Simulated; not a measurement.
Reactions of C2H3F3SSi (`C=CS[Si](F)(F)F`).

Isolated molecules relaxed with PBE0-D4/def2-TZVP; ΔE leaves out vibrations. CBS: MP2 limit from def2 TZ/QZ plus the TZ coupled-cluster correction, frozen cores. This one scheme is used for every species. Functionals use def2-TZVPP. For Br outer-core shells are correlated without core-valence functions, which leaves a few kJ/mol of doubt a bond. Scalar relativity is left out up to krypton. Each species was taken in one conformer, which may not be the lowest.

| reaction | CCSD(T)/CBS(def2) (kcal/mol) |
| --- | --- |
| `C=CS[Si](F)(F)F` + `O=C[SiH](O)O` → `O[SiH](O)[Si](F)(F)F` + `C=CSC=O` | 11.6 |
| `C=CS[Si](F)(F)F` + `C#CCO` → `C#CCOC=C` + `F[Si](F)(F)S` | 1.6 |
| `C=CS[Si](F)(F)F` + CH₃SH → `F[Si](F)(F)S` + `C=CSC` | -3.0 |
| `C=CS[Si](F)(F)F` + H₂ → `C=C` + `F[Si](F)(F)S` | ? |
| `C=CS[Si](F)(F)F` + `CC` → `CC[Si](F)(F)F` + `C=CS` | 10.7 |
| `C=CS[Si](F)(F)F` + `C[SiH2]BCl` → `F[Si](F)(F)BCl` + `C=CS[SiH2]C` | ? |
| `C=CS[Si](F)(F)F` + CH₃NH₂ → `CN[Si](F)(F)F` + `C=CS` | ? |
| `C=CS[Si](F)(F)F` + `N=C=O` → `O=C=N[Si](F)(F)F` + `C=CS` | -10.7 |
| `C=CS[Si](F)(F)F` + HBr → `F[Si](F)(F)Br` + `C=CS` | -7.4 |
| `C=CS[Si](F)(F)F` + `C=CC` → `F[SiH](F)F` + `C=CCSC=C` | 20.8 |

Fill in the missing values. (Estimate.)

The calculation gave: `C=CS[Si](F)(F)F` + H₂ → `C=C` + `F[Si](F)(F)S`: -14.7 kcal/mol; `C=CS[Si](F)(F)F` + `C[SiH2]BCl` → `F[Si](F)(F)BCl` + `C=CS[SiH2]C`: 0.0 kcal/mol; `C=CS[Si](F)(F)F` + CH₃NH₂ → `CN[Si](F)(F)F` + `C=CS`: -5.6 kcal/mol.

Largest T1 diagnostic: 0.018, for `N=C=O`.

Wall-clock times of runs on species here (2 to 14 atoms): PBE0-D4/def2-TZVPP single point (26 runs), 0.05 to 4.7 s each on 2 to 4 threads, plus one NVIDIA H100 GPU for 3 of the runs; PBE0-D4/def2-TZVP vibrational analysis (23 runs), 0.15 s to 3.3 min each on 2 to 4 threads. They ran on various AMD EPYC, Arm Neoverse and Intel Xeon processors (where recorded). Some hosts and some GPUs were shared with other jobs. The program was a development build.
